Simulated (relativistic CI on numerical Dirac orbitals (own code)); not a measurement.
**Calculated levels, Db85+**

Computed by Dirac-Coulomb-Breit CI, separate exchange-only KLI orbitals for each configuration, model QED, unscaled Slater integrals (own radial code, finite nucleus).

Configurations in the expansion (outside the closed core [Ne]): 3s²3p⁶3d², 3s²3p⁵3d³, 3s3p⁶3d³, 3s²3p⁶3d4s, 3s²3p⁶3d4p, 3s²3p⁶3d4d, 3s²3p⁵3d²4s, 3s²3p⁶3d4f, 3s²3p⁵3d²4p, 3s²3p⁶4s², 3s²3p⁵3d²4d, 3s²3p⁶4s4p, 3s3p⁶3d²4s, 3s²3p⁶3d5s, 3s²3p⁶3d5p, 3s²3p⁶4p4d, 3s²3p⁶3d5d, 3s3p⁶3d²4p, 3s²3p⁶3d5f, 3s²3p⁶3d5g, 3s²3p⁶3d6p, 3s²3p⁶3d6f, 3p⁶3d⁴, 3p⁵3d⁵, 3p⁵3d⁴4s, 3s²3p⁶4s4d, 3s²3p⁵4s²4d, 3s²3p⁶4p², 3s²3p⁵4s4p², 3p⁶3d³4s, 3p⁵3d³4s², 3s3p⁶3d4s², 3s3p⁶4s²4p, 3s3p⁶4s²4d. Double excitations out of closed p, d and f shells are left out; levels of such configurations are missing from the list, as are those of other unlisted configurations, and high levels can miss mixing partners. These lack a partner that the ground configuration has and come out too high: 3s²3p⁵3d²4p, 3s²3p⁵3d²4d.

The lowest level is 3s²3p⁶3d² ³F2, with 69 % of that term; Hund's rules for 3s²3p⁶3d² give ³F with J = 2, in agreement.

```tsv
No.	Configuration	Term	J	E (eV)	%	Next component (%)	Landé g
1	3s²3p⁶3d²	³F	2	0.00	69	27 ¹D	0.762
2	3s²3p⁶3d²	³P	0	40.64	63	37 ¹S	
3	3s²3p⁶3d²	³F	3	379.02	100		1.056
4	3s²3p⁶3d²	³P	2	395.53	50	26 ¹D	1.144
5	3s²3p⁶3d²	¹G	4	400.06	77	23 ³F	1.029
6	3s²3p⁶3d²	³P	1	405.37	100		1.476
7	3p⁵3d³(2D)	³D°	2	439.35	28	16 ³F°	1.051
8	3p⁵3d³(2D)	³P°	1	451.55	25	23 ³D°	1.025
9	3p⁵3d³(2D)	³F°	3	454.12	26	19 ³G°	1.037
10	3p⁵3d³(2D)	³P°	0	454.97	52	39 ⁵D°	
11	3s²3p⁶3d²	³F	4	770.19	77	23 ¹G	1.167
12	3s²3p⁶3d²	¹D	2	785.62	48	46 ³P	1.179
13	3p⁵3d³(4F)	⁵F°	3	802.40	37	23 ³D°	1.230
14	3p⁵3d³(4F)	⁵G°	4	810.55	33	23 ³F°	1.160
15	3p⁵3d³(2P)	³P°	2	813.98	22	21 ⁵S°	1.346
16	3p⁵3d³(2G)	³H°	6	819.18	41	27 ³I°	1.078
17	3p⁵3d³(4F)	⁵D°	2	820.97	39	23 ³F°	1.206
18	3p⁵3d³(2F)	³G°	5	821.50	34	33 ³H°	1.109
19	3p⁵3d³(4F)	⁵D°	1	822.08	39	34 ³D°	0.982
20	3s²3p⁶3d²	¹S	0	824.34	63	37 ³P	
21	3p⁵3d³(4F)	³G°	3	825.01	42	18 ³D°	1.037
22	3p⁵3d³(2G)	³F°	4	825.11	26	26 ³H°	1.024
23	3p⁵3d³(4F)	⁵D°	0	825.79	42	39 ³P°	
24	3p⁵3d³(4F)	³G°	4	834.68	37	24 ³F°	1.071
25	3p⁵3d³(4P)	³D°	2	839.01	34	24 ⁵D°	1.191
26	3p⁵3d³(2P)	³S°	1	841.09	31	25 ³P°	1.616
27	3p⁵3d³(2G)	³G°	3	842.27	27	25 ³F°	1.098
28	3p⁵3d³(2G)	¹H°	5	845.81	33	30 ³G°	1.042
29	3p⁵3d³(2D)	³F°	4	869.93	48	18 ⁵D°	1.187
30	3p⁵3d³(2D)	³P°	2	876.87	26	23 ³D°	1.132
31	3p⁵3d³(2H)	³G°	3	887.94	50	29 ¹F°	0.899
32	3p⁵3d³(4P)	³D°	1	888.64	47	16 ¹P°	0.694
33	3p⁵3d³(4F)	³F°	2	892.04	46	23 ¹D°	0.868
34	3p⁵3d³(2D)	³D°	3	894.80	42	18 ¹F°	1.167
35	3p⁵3d³(2F)	³D°	1	933.93	34	33 ¹P°	1.003
36	3p⁵3d³(4F)	⁵F°	4	1183.08	35	23 ⁵D°	1.231
37	3p⁵3d³(4F)	⁵G°	5	1188.87	51	18 ⁵F°	1.199
38	3p⁵3d³(4F)	⁵G°	6	1193.52	47	22 ³I°	1.158
39	3p⁵3d³(2D)	³D°	2	1195.33	31	30 ³F°	1.150
40	3p⁵3d³(2H)	³I°	7	1202.20	100		1.115
41	3p⁵3d³(4F)	³G°	5	1206.97	37	30 ³H°	1.136
42	3p⁵3d³(2H)	³G°	3	1208.26	24	22 ¹F°	1.134
43	3p⁵3d³(2D)	³F°	4	1208.57	29	27 ⁵D°	1.193
44	3p⁵3d³(2D)	³P°	1	1210.15	60	21 ⁵D°	1.478
45	3p⁵3d³(2P)	³D°	2	1211.11	32	16 ⁵P°	1.372
```

Energies count from the lowest computed level; ° marks odd parity. Percentages are summed over parent terms; the parents shown are those of the largest component, closed shells are left out there.

The mean weight of the leading LS term, summed over parents, in these 45 levels is 45 %, and that of the leading jj configuration (from the same eigenvectors) 100 %, so jj coupling describes them better and the LS labels are nominal.

At this charge energies of transitions that change n are usually good to better than 1 %, and those within a shell (Δn = 0) to a few per cent.

LS names give the leading component of a level, which can be under half, so a name can repeat, a term be missing and a line seem to break the LS rules.

Timing: the run behind this took 4.2 s of wall time on one thread of Arm Neoverse V1. The host was shared, so the time is rough.
